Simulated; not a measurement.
H$_{2}$F$_{4}$Ga$_{2}$, singlet, at a GFN2-xTB geometry (such geometries of metal compounds can be far from the true shape), with bond 8-2 at 1.4 times its length; CASSCF(4,4)/STO-3G.

The program was given this input:
Input:
```yaml
crystal:
  periodic: [false, false, false]
  atoms:
    - {symbol: Ga, position_ang: [1.02410908, -0.96261195, 0.67172530]}
    - {symbol: Ga, position_ang: [-1.02410908, 0.96261195, -0.67172530]}
    - {symbol: H, position_ang: [-0.87284937, 2.39473691, -0.29883043]}
    - {symbol: F, position_ang: [2.17378474, -0.24161863, 1.73901286]}
    - {symbol: F, position_ang: [0.77405110, 0.16423897, -0.94475280]}
    - {symbol: H, position_ang: [0.87284937, -2.39473691, 0.29883043]}
    - {symbol: F, position_ang: [-0.77405110, -0.16423897, 0.94475280]}
    - {symbol: F, position_ang: [-2.63365500, -0.04677870, -2.16592788]}
basis:
  gaussian:
    orbitals: STO-3G
hamiltonian:
  xc: hf
magnetization: {spin_polarized: false}
correlation: {active_space: {window: {electrons: 4, orbitals: 4}}}
```

It wrote (shortened):

```
Functional definition: HF
688 factors; integrals over basis functions are off by at most 5.4e-5 eV
mean field evaluation 1: about -114145.1095 eV, gradient 3.2e1 eV
mean field evaluation 2: about -114145.2059 eV, gradient 3.2e1 eV
mean field evaluation 4: about -114153.4574 eV, gradient 4.0e0 eV
mean field evaluation 8: about -114153.6339 eV, gradient 1.5e-1 eV
mean field -114153.62210968 eV, -4195.0682364267 hartree, gradient 2.7e-6 eV, S^2 0.000000; 0 other end points of the search recorded, 0 dependent functions left out
reference -114153.62210968 eV, -4195.0682364267 hartree; 50, 50 occupied and 8, 8 virtual orbitals, 688 factors
state -114157.21811245 eV, -4195.2003870910 hartree
Total energy: -114157.21811245 eV, -4195.2003870910 hartree
```
